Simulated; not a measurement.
Someone proposes this structure and relaxes it. [H8NSi3]+ (intended: bonds 8 H–Si, 3 N–Si), torsions set: Si3-N2-Si4-H10 = 120 deg, Si4-N2-Si3-H7 = 60 deg.

```xyz
12

Si    -1.6200     0.9528    -0.0694
N     -0.1879     0.1017    -0.0029
Si    -0.1151    -1.7244    -0.0962
Si     1.4308     0.9398     0.1691
H     -2.1406     1.4237    -1.3410
H     -2.3753     1.2610     1.1365
H      0.5059    -2.1212     1.1565
H      0.7296    -1.9504    -1.2677
H     -1.4971    -2.1455    -0.2669
H      1.5269     1.7995    -1.0025
H      2.3631    -0.1837     0.1416
H      1.3795     1.6469     1.4428
```
Charge +1, spin multiplicity 1.

Level of theory: PBE0/def2-TZVP, restricted as run.

After 17 energy evaluations the energy has fallen by 0.81 eV and it rearranges. Against the intended bonding: Newly counted as bonds: Si1–Si3 (3.07 → 2.44 Å), Si1–H9 (3.11 → 1.68 Å). The end point (C1): minimum.

Final geometry:
```xyz
12

Si    -1.5404     0.4195    -0.1033
N      0.1391     0.1368     0.0245
Si    -0.1014    -1.5512    -0.0788
Si     1.6077     1.1319     0.1832
H     -2.0884     0.8746    -1.3925
H     -2.3026     0.7492     1.1131
H     -0.0355    -2.3586     1.1513
H      0.1793    -2.2338    -1.3533
H     -1.7478    -1.2439    -0.2030
H      1.6327     2.0700    -0.9583
H      2.7242     0.1621     0.1410
H      1.5328     1.8435     1.4761
```

The intended structure (bonds 8 H–Si, 3 N–Si) lies 0.010 eV higher at this level. Bonds are judged by distance (1.2 times the sum of covalent radii, 1.32 for bridging hydrogen, 1.5 where pieces are held stiffly; atoms across a flat four-ring of two O, N, S or halogen bridges, and doubly bridged s-block atoms, are not joined).
